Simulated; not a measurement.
input.yaml

```yaml
crystal:
  lattice:
    - [7.741753, 0.0, 0.0]
    - [0.0, 7.741753, 0.0]
    - [0.0, 0.0, 7.741753]
  atoms:
    - { symbol: "N", position: [0.20789858, 0.66229044, 1.0059547] }
    - { symbol: "N", position: [0.12571668, 0.66425546, 0.88666285] }
    - { symbol: "N", position: [0.22989035, 0.10382698, 0.59048636] }
    - { symbol: "N", position: [0.18187368, -0.02162252, 0.63351566] }
    - { symbol: "N", position: [0.70053416, 0.55768806, 1.09806478] }
    - { symbol: "N", position: [0.72101055, 0.58009774, 0.96034847] }
    - { symbol: "N", position: [0.9719222, 0.30002819, 0.70796945] }
    - { symbol: "N", position: [0.9346958, 0.43528615, 0.7072368] }
    - { symbol: "N", position: [0.37063572, 0.62177179, 0.56719907] }
    - { symbol: "N", position: [0.42839841, 0.70165957, 0.46298186] }
    - { symbol: "N", position: [0.81386298, 0.87389225, 0.56267605] }
    - { symbol: "N", position: [0.80027391, 0.81432533, 0.68894472] }
    - { symbol: "N", position: [0.95164716, 0.24039424, 0.16032801] }
    - { symbol: "N", position: [0.99554076, 0.11520709, 0.11362094] }
    - { symbol: "N", position: [0.58034703, 0.18411058, 0.42679301] }
    - { symbol: "N", position: [0.61967536, 0.30810966, 0.48325036] }
basis:
  ecutwfc: 420.0
kpoints:
  mp_grid: { grid: [1, 1, 1] }
hamiltonian:
  xc: lda
scf:
  occupations: { method: fermi_dirac, width: 0.05 }
  lower_state_search: "off"
  max_iter: 61
md:
  timestep: 10
  n_steps: 200
  ensemble: nvt_nose_hoover
  temperature: 300.0
  initial_velocities: maxwell_boltzmann
  seed: 861916
  nose_hoover: { tau: 100.0, chain_length: 3 }
```

Command:

```bash
$ dft run input.yaml --threads 1 --pin off --max-ram 3072MiB --backend cpu --events-out ev --progress --plain --runs-dir out
```

Hardware: 1 thread of Arm Neoverse V2, with other jobs on the host.

Task: Roughly how long does this run take, and how much memory?

Result: 7.7 min, with a peak of 0.37 GiB, for 91 ionic steps.
